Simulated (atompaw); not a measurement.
**Cutoff test, americium (Am), PAW (atompaw)**

Am (Z = 95), PAW, made with atompaw 4.2.0.5 (PBE, scalar-relativistic). Core [Xe] 4f14 5d10, reference 5f7 6s2 6p6 6d0 7s1 7p0 (charge +1). Waves: 6s (bound): rc 2.25 bohr; 7s (bound): rc 2.75 bohr; 6p (bound): rc 2.80 bohr; 7p (bound, empty): rc 2.80 bohr; 6d (bound, empty): rc 2.40 bohr; 6d channel at 1 Ry: rc 2.80 bohr; 5f (bound): rc 2.80 bohr; 5f channel at 0.9 Ry: rc 1.00 bohr. Local part: vpsmatchnc scheme with l = 4 at 0 Ry, radius 1.90 bohr. Core correction: smooth core density matched at 2.55 bohr. Augmentation charge: gaussian compensation charge, radius 2.35 bohr; PAW radius 2.80 bohr; waves and projectors: custom polynom vanderbiltortho.

The pseudo-atom Hamiltonian at the reference potential is diagonalised in spherical Bessel functions j_l(qr) that vanish at 20 bohr, with q² up to the cutoff. All-electron valence levels (Ry): 6s -4.2013, 7s -0.6640, 6p -2.1459, 7p -0.3736, 6d -0.4945, 5f -0.6472.

How do the lowest levels (Ry) of each channel move with the cutoff, and are there ghosts?

```tsv
cutoff (Ry)	s #1	s #2	s #3	p #1	p #2	p #3	d #1	f #1	f #2	Σ f·Δε (mRy)
8	-4.1923	-0.6638	-0.2068	-2.1405	-0.3728	-0.1229	-0.4819	-0.5646	-0.0727	629.0
12	-4.2011	-0.6639	-0.2069	-2.1451	-0.3734	-0.1231	-0.4942	-0.6379	-0.0734	71.2
18	-4.2012	-0.8931	-0.6638	-2.1459	-0.3735	-0.1231	-0.4945	-0.6465	-0.0735	5.8
21	-4.2012	-2.5935	-0.6640	-2.1459	-0.3736	-0.1231	-0.4945	-0.6466	-0.0735	4.6
30	-6.6025	-4.2013	-0.6640	-2.1459	-0.3736	-0.1231	-0.4945	-0.6471	-0.0735	0.5
40	-10.1244	-4.2013	-0.6640	-2.1459	-1.0208	-0.3736	-0.4945	-0.6472	-0.0739	0.2
400	-13.6505	-4.2013	-0.6640	-5.3410	-2.1459	-0.3736	-0.4945	-0.6472	-0.0757	0.0
```

Result: ghost states, extra bound levels that the all-electron valence spectrum of the same l lacks: s at -185.7 eV, p at -72.7 eV (a true bound ghost makes a file unfit for plane-wave use); 10 mRy is reached at 15 Ry and 1 mRy at 30 Ry.

Cost: the atompaw run behind this took 12 s on one thread (processor not recorded).
